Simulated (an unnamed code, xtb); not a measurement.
One start, two levels: C2H9FSi2 (intended: SMILES C[SiH2][C@@H](F)[SiH3]), all coordinates scaled by 1.40.

```xyz
14

C      0.6736     2.4453    -2.1564
Si     0.7867     0.0856    -1.0399
C     -0.7993     0.0261     1.0376
F     -2.6180     0.3628     0.4718
Si    -0.6635    -2.3227     2.1760
H      1.6213     2.4811    -3.3860
H      1.1146     3.5244    -1.1302
H     -0.7822     2.7312    -2.6159
H      0.1969    -1.3435    -2.3991
H      2.7196    -0.2913    -0.4400
H     -0.3626     1.1174     2.0525
H      1.2704    -2.6816     2.7839
H     -1.9133    -2.3618     3.8110
H     -1.2440    -3.7729     0.8348
```
Charge 0, spin multiplicity 1.

With GFN2-xTB (xtb 6.7.1) the first stationary point (minimum) lies 443.9 kcal/mol below the start; the intended bonds are there; point group C1.

Task: What does PBE0/def2-TZVP, restricted as run in the unnamed code give from the same start?

Result: The same connectivity: the first stationary point (minimum) lies 502.0 kcal/mol below the start; the intended bonds are there; point group C1.
Bonds (Å): C1–Si2 1.867, C1–H6 1.092, C1–H7 1.092, C1–H8 1.092, Si2–C3 1.898, Si2–H9 1.488, Si2–H10 1.490, C3–F4 1.412, C3–Si5 1.894, C3–H11 1.099, Si5–H12 1.488, Si5–H13 1.486, Si5–H14 1.485; angles (°): Si2–C1–H6 110.8, Si2–C1–H7 111.1, Si2–C1–H8 110.2, H6–C1–H7 108.2, H6–C1–H8 108.2, H7–C1–H8 108.2, C1–Si2–C3 110.8, C1–Si2–H9 110.6, C1–Si2–H10 111.5, C3–Si2–H9 108.7, C3–Si2–H10 106.6, H9–Si2–H10 108.5, Si2–C3–F4 108.6, Si2–C3–Si5 115.6 (the first ones only).  Bonds are judged by distance (1.2 times the sum of covalent radii, 1.32 for bridging hydrogen, 1.5 where pieces are held stiffly; atoms across a flat four-ring of two O, N, S or halogen bridges, and doubly bridged s-block atoms, are not joined).
